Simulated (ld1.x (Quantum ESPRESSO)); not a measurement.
**Pseudopotential generation for Yb (Z = 70): ultrasoft, Wu–Cohen, fully relativistic.**

```
Element                 : ytterbium (Yb)
Generator               : ld1.x (Quantum ESPRESSO) 7.5
Type                    : ultrasoft
Functional              : Wu–Cohen
Relativity              : fully relativistic
Frozen core             : [Xe] 4f13
Valence charge          : 3
Reference configuration : 5d1 6s1 6p0 (charge +1)
Partial waves           : 6s (bound): rcut 3.15, rcutus 3.40 bohr; 6s channel at -0.35 Ry: rcut 3.15, rcutus 3.40 bohr; 6p (bound, empty): rcut 3.15, rcutus 4.25 bohr; 6p channel at 2.3 Ry: rcut 3.15, rcutus 4.25 bohr; 5d (bound): rcut 3.15, rcutus 3.55 bohr; 5d channel at -0.25 Ry: rcut 3.15, rcutus 3.55 bohr
Local potential         : all-electron potential smoothed inside 3.10 bohr (lloc = -2)
Core correction         : Bessel-smoothed model core inside 2.35 bohr
Augmentation charge     : PSQ, inside the norm-conserving radii
```

Open shells are filled in proportion to 2j + 1 (rel_dist='average').

Problem. Does the generator finish with these settings?

Solution. Yes, a potential is produced and its reference levels are reproduced.

Problem. Estimate the cutoffs (Ry, on a coarse ladder) from which the occupation-weighted sum of valence levels, in a spherical-Bessel basis at the reference potential, stays within 10 and 1 mRy of its value at 400 Ry.

Solution. 6 Ry and 8 Ry.

Problem. What does a ghost test show?

Solution. No extra level below or beside the all-electron valence levels (s, p1/2, p3/2, d3/2, d5/2, f tested).

Problem. Is the overlap operator S = 1 + Σ q|β⟩⟨β| positive definite (Bessel basis up to 400 Ry)?

Solution. Yes: its lowest eigenvalue is 0.27 (p3/2 channel).

Its largest configuration-test error is -37 meV (5d1 6s0 6p0). Test run stopped at test 4 of 7 (negative rho).

The calculation behind this took 3 s of wall time on one thread (processor not recorded).
